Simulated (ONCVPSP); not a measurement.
# chlorine (Cl): ONCV pseudisation with PBE, scalar-relativistic reference atom.

The input file (ONCVPSP 4.0.1):

```
# ATOM AND REFERENCE CONFIGURATION
# atsym  z   nc   nv     iexc    psfile
  Cl 17.00    3    2        4      upf
#
#   n    l    f
    1    0    2.00
    2    0    2.00
    2    1    6.00
    3    0    1.00
    3    1    6.00
#
# PSEUDOPOTENTIAL AND OPTIMIZATION
# lmax
    2
#
#   l,   rc,      ep,       ncon, nbas, qcut
    0    1.25    0.00    4    7    4.60
    1    1.30    0.00    4    8    6.70
    2    1.05    0.21    3    7   10.30
#
# LOCAL POTENTIAL
# lloc, lpopt,  rc(5),   dvloc0
    4    5    0.75    0.00
#
# VANDERBILT-KLEINMAN-BYLANDER PROJECTORs
# l, nproj, debl
    0    2    3.80
    1    1    1.20
    2    2    2.40
#
# MODEL CORE CHARGE
# icmod, fcfact, rcfact
    3    5.50    1.45
#
# LOG DERIVATIVE ANALYSIS
# epsh1, epsh2, depsh
   -2.00    5.00    0.02
#
# OUTPUT GRID
# rlmax, drl
    6.00    0.01
#
# TEST CONFIGURATIONS
# ncnf
    4
# nvcnf
#   n    l    f
    2
    3    0    2.00
    3    1    5.00
#
    2
    3    0    2.00
    3    1    4.00
#
    2
    3    0    2.00
    3    1    3.00
#
    2
    3    0    2.00
    3    1    4.50
#
```

Command:

```bash
oncvpsp.x < Cl.dat > Cl.out
```

Resulting log (shortened: citation, most of the input echo, consistency checks and plot data are left out):

```
ONCVPSP  (Optimized Norm-Conservinng Vanderbilt PSeudopotential)
scalar-relativistic version 4.0.1

#   n    l    f        energy (Ha)
    1    0    2.00    -1.0115939E+02
    2    0    2.00    -9.3365921E+00
    2    1    6.00    -7.0917689E+00
    3    0    1.00    -7.8450552E-01
    3    1    6.00    -3.3585091E-01

Reference configufation results
  iterations    23
  all-electron total energy (Ha)   -4.60986679D+02

Begin loop to  construct optimized pseudo wave functions
and semi-local pseudopoentials for all angular momenta

   Wellstate for l =  0  n =  5
     eigenvalue =   3.0155
     asymptotic potential =   3.5155
     half-point radius =  2.8967

Calculating optimized projector #   1

 for l=   0

    Fraction of norm inside rc  0.347583
    Optimizing pswf for qcut=   4.61 a_B^-1,  ecut=  10.63 Ha
    Residual kinetic energy error=  1.13D-02 Ha

    Energy error per electron        Cutoff
         Ha          eV             Ha
         0.01000     0.27211       10.99
         0.00100     0.02721       46.00
         0.00010     0.00272       69.53
         0.00001     0.00027       80.98

Calculating optimized projector #   2

 for l=   0

    Fraction of norm inside rc  0.080007
    Optimizing pswf for qcut=   4.61 a_B^-1,  ecut=  10.63 Ha
    Residual kinetic energy error=  2.78D-02 Ha

    Energy error per electron        Cutoff
         Ha          eV             Ha
         0.01000     0.27211       12.93
         0.00100     0.02721       53.85
         0.00010     0.00272      106.32
         0.00001     0.00027      125.35

Calculating optimized projector #   1

 for l=   1

    Fraction of norm inside rc  0.273687
    Optimizing pswf for qcut=   6.70 a_B^-1,  ecut=  22.43 Ha
    Residual kinetic energy error=  2.79D-05 Ha

    Energy error per electron        Cutoff
         Ha          eV             Ha
         0.01000     0.27211        5.32
         0.00100     0.02721       13.09
         0.00010     0.00272       19.67
         0.00001     0.00027       31.67

   Wellstate for l =  2  n =  3
     eigenvalue =   0.2100
     asymptotic potential =   0.7100
     half-point radius =  6.6151

   Wellstate for l =  2  n =  4
     eigenvalue =   2.6100
     asymptotic potential =   3.1100
     half-point radius =  2.3282

Calculating optimized projector #   1

 for l=   2

    Fraction of norm inside rc  0.041288
    Optimizing pswf for qcut=  10.29 a_B^-1,  ecut=  52.99 Ha
    Residual kinetic energy error=  1.59D-05 Ha

    Energy error per electron        Cutoff
         Ha          eV             Ha
         0.01000     0.27211       20.07
         0.00100     0.02721       34.24
         0.00010     0.00272       45.05
         0.00001     0.00027       63.21

Calculating optimized projector #   2

 for l=   2

    Fraction of norm inside rc  0.187687
    Optimizing pswf for qcut=  10.29 a_B^-1,  ecut=  52.99 Ha
    Residual kinetic energy error=  3.34D-04 Ha

    Energy error per electron        Cutoff
         Ha          eV             Ha
         0.01000     0.27211       36.87
         0.00100     0.02721       48.36
         0.00010     0.00272       64.42
         0.00001     0.00027      134.85

Construct Vanderbilt / Kleinmman-Bylander projectors

B matrix Hermiticity error, ll=   0
   1   2   -2.7218E-04

  Orthonormal projector coefficients  1.4226E+01  2.1061E+00

B matrix Hermiticity error, ll=   2
   1   2    6.4549E-05

  Orthonormal projector coefficients -5.2091E+00 -1.4456E+00

Model core correction analysis
  based on d2Exc/dn_idn_j

d2excae - all-electron derivatives

   -3.624453D-02   -2.993989D-02
   -2.994075D-02   -2.740346D-02

d2excps - pseudofunction derivatives with no core correction

   -3.808010D-02   -3.143007D-02
   -3.143135D-02   -2.845913D-02

rms 2nd derivative error    1.493846E-03

rmatch, rhocmatch    0.8296    2.9564

Teter function model core charge with specified parameters

d2excps - pseudofunction derivatives with core correction

   -3.420522D-02   -2.887321D-02
   -2.887412D-02   -2.680957D-02

rms 2nd derivative error    1.302594E-03

Pseudoatom total energy  -14.563061

Diagnostic tests using Vanderbilt-Kleinman-Bylander pseudopotentials
  1 or more projectors used as specified by nproj input data

   l    rcore       rmatch      e in        delta e   norm test  slope test

   0   1.2534953   1.2915542  -0.7845055  -0.0000082   1.0000440   1.0003308
   0   1.2534953   1.2915542   3.0154945   0.0000013   1.0004127   1.0004127

   1   1.3070993   1.3467857  -0.3358509   0.0000008   1.0000044   0.9999609

   2   1.0538560   1.0858534   0.2100000  -0.0001652   1.0000915   1.0000915
   2   1.0538560   1.0858534   2.6100000  -0.0000603   1.0001900   1.0001900

 Testing for bound ghosts
   n   l    E NL Schr. Eq   E Basis Diag.   E Cutoff

   1   0       -0.784514       -0.773627    118.70

   2   1       -0.335850       -0.308361    129.05

 Testing for highly-localized positive-energy ghosts
       l    <radius>/rc     E Basis Diag.   E Cutoff

       0        0.604805        5.555306    118.70  WARNING - GHOST(+)

Test configuration 0

   n   l     f        eae           eps        diff
   1   0  2.0000 -101.15939060
   2   0  2.0000   -9.33659213
   2   1  6.0000   -7.09176892
   3   0  1.0000   -0.78450552   -0.78451369   -8.17D-06
   3   1  6.0000   -0.33585091   -0.33585008    8.30D-07

    Total energies and differences
      AE_ref= -4.60986679D+02  AE_tst= -4.60986679D+02  dif=  0.00D+00
      PS_ref= -1.45630605D+01  PS_tst= -1.45630605D+01  dif=  2.84D-14
      PSP excitation error= -2.84D-14

Test configuration 1

   n   l     f        eae           eps        diff
   1   0  2.0000 -101.10868280
   2   0  2.0000   -9.28644538
   2   1  6.0000   -7.04225176
   3   0  2.0000   -0.76041725   -0.76039182    2.54D-05
   3   1  5.0000   -0.31586689   -0.31592450   -5.76D-05

    Total energies and differences
      AE_ref= -4.60986679D+02  AE_tst= -4.61433302D+02  dif= -4.47D-01
      PS_ref= -1.45630605D+01  PS_tst= -1.50096597D+01  dif= -4.47D-01
      PSP excitation error= -2.44D-05

Test configuration 2

   n   l     f        eae           eps        diff
   1   0  2.0000 -101.58997250
   2   0  2.0000   -9.75782389
   2   1  6.0000   -7.51474620
   3   0  2.0000   -1.17943899   -1.17882098    6.18D-04
   3   1  4.0000   -0.71388463   -0.71339005    4.95D-04

    Total energies and differences
      AE_ref= -4.60986679D+02  AE_tst= -4.60923400D+02  dif=  6.33D-02
      PS_ref= -1.45630605D+01  PS_tst= -1.44998862D+01  dif=  6.32D-02
      PSP excitation error=  1.05D-04

Test configuration 3

   n   l     f        eae           eps        diff
   1   0  2.0000 -102.16287788
   2   0  2.0000  -10.31132582
   2   1  6.0000   -8.07035097
   3   0  2.0000   -1.65066312   -1.64893693    1.73D-03
   3   1  3.0000   -1.16439521   -1.16280598    1.59D-03

    Total energies and differences
      AE_ref= -4.60986679D+02  AE_tst= -4.59988241D+02  dif=  9.98D-01
      PS_ref= -1.45630605D+01  PS_tst= -1.35656555D+01  dif=  9.97D-01
      PSP excitation error=  1.03D-03

Test configuration 4

   n   l     f        eae           eps        diff
   1   0  2.0000 -101.33708112
   2   0  2.0000   -9.51096942
   2   1  6.0000   -7.26722044
   3   0  2.0000   -0.96249087   -0.96223372    2.57D-04
   3   1  4.5000   -0.50749013   -0.50733950    1.51D-04

    Total energies and differences
      AE_ref= -4.60986679D+02  AE_tst= -4.61228144D+02  dif= -2.41D-01
      PS_ref= -1.45630605D+01  PS_tst= -1.48045011D+01  dif= -2.41D-01
      PSP excitation error= -2.51D-05
```

The run took about 2.1 s on one core of a shared server CPU.
